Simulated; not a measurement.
All-electron atom: Tm in [Xe] 4f13 6s2. All-electron calculation, scalar-relativistic Kohn-Sham, BLYP, spin-polarised, spherical densities, finite nucleus; open shells are filled with parallel spins first (spin-orbit coupling, left out, can overturn this in heavy ions); Fermi nuclear charge, rms radius 5.2256 fm. Program: a radial shooting solver on a logarithmic mesh with Libxc functionals.

Normalised radial functions P(r) = r R(r), r in bohr:

```
   r/bohr * 5s down, o 6s down (the largest magnitude, 1.06, reaches the edge; | marks zero, & curves that meet)
  0.00315                             |o *
 0.005132                             |o  *
 0.008361                             |o  *
  0.01362                             |o  *
  0.02219                             o*
  0.03614                         *  o|
  0.05888                      *    o |
  0.09592                             &
   0.1575                             |  o      *
   0.2566                            *o
    0.418               *         o   |
    0.681                             |  o     *
    1.109                             |     o                    *
    1.807                        o    |             *
    2.944               o             | *
    4.796                  o          *
    7.813                          o  *
    12.73                             &
    20.73                             &
```

5s down: eigenvalue -52.935 eV, 4 radial nodes at r = 0.0241, 0.0957, 0.249, 0.590 bohr, <r> = 1.23 bohr, 90 % of the charge inside 1.78 bohr. 6s down: eigenvalue -3.753 eV, 5 radial nodes at r = 0.0241, 0.0956, 0.248, 0.577, 1.49 bohr, <r> = 3.96 bohr, 90 % of the charge inside 5.93 bohr.

The run behind this needed 0.75 s of wall time on one thread (processor not recorded).
